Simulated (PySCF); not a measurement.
**Do core-level shifts follow atomic charges?**

C6H10GaNS.
Structure used (PBE0-D3(BJ)/def2-SVP), in Å, numbered top down from 1:
```
atom  x, y, z in Å
C1     3.4589   -0.7033   -0.6803
S2     2.9956    0.4477    0.6427
C3     1.2246    0.3471    0.4981
C4     0.5270    1.1979   -0.3633
C5    -0.8568    1.0980   -0.4307
N6    -1.5424    0.2182    0.3048
Ga7   -3.6521    0.0576    0.0898
C8    -0.8877   -0.5904    1.1425
C9     0.4955   -0.5592    1.2719
H10    3.0820   -1.7155   -0.4778
H11    3.0977   -0.3541   -1.6577
H12    4.5576   -0.7255   -0.6920
H13    1.0599    1.9329   -0.9688
H14   -1.4496    1.7432   -1.0848
H15   -3.7181   -1.0310   -1.0598
H16   -3.9979   -0.4233    1.5594
H17   -3.9556    1.5583   -0.3188
H18   -1.5046   -1.2775    1.7283
H19    1.0032   -1.2276    1.9692
```

Binding energies: delta-SCF UKS SCAN, pcX-2 on the ionised atom, pcseg-1 elsewhere, spin-free X2C in PySCF 2.14.0. Charges: PBE0/pcSseg-1 ground-state density, for the ionised atom.

| atom | environment | C 1s (eV) | Mulliken (e) | IAO (e) | Hirshfeld (e) | ESP (e) |
| --- | --- | --- | --- | --- | --- | --- |
| C4 | aromatic CH carbon | 291.28 | -0.070 | -0.158 | -0.041 | -0.140 |
| C1 | S-methyl carbon | 291.72 | -0.379 | -0.493 | -0.113 | -0.291 |
| C3 | substituted aromatic carbon | 291.85 | -0.295 | -0.067 | +0.010 | +0.155 |
| C5 | aromatic CH next to a ring nitrogen | 292.04 | +0.277 | +0.011 | +0.051 | +0.063 |

Q: How well does each charge scheme correlate with the binding energies over these sites?

A: ESP: r = 0.52, slope 0.8 eV per e; Hirshfeld: r = 0.52, slope 2.4 eV per e; IAO: r = 0.30, slope 0.4 eV per e; Mulliken: r = 0.28, slope 0.3 eV per e. On 4 points no scheme stands out.

Q: The point-charge model writes a binding energy as kq + V + constant, with V the potential of the other atoms' charges at the site. What does it give with the IAO charges?

A: V = Σ 14.40 eV Å × q/r over all other atoms: +2.04 eV at C4, +7.07 eV at C1, -0.31 eV at C3, -0.40 eV at C5. Fitting binding energy − V to q gives k = 16.1 eV per e and leaves an rms residual of 0.53 eV, against 0.27 eV for the fit on q alone. The model has no term for differences in relaxation between sites.

The unrestricted hole states depart most from a pure doublet (⟨S²⟩ = 0.75; over 0.85 named) for C 1s of C3 (0.87), which makes this value less certain. One conformer (not necessarily the lowest) at the PBE0-D3(BJ)/def2-SVP geometry, without solvent, vibrations or thermal averaging.

Of two timed runs behind this (inputs of 19 atoms), the shorter took 68 s of wall time and the longer 4.1 min, on one thread of Arm Neoverse V1. Of these: PBE0/pcSseg-1 NMR shielding, 68 s. The hosts were shared, so the times are rough.
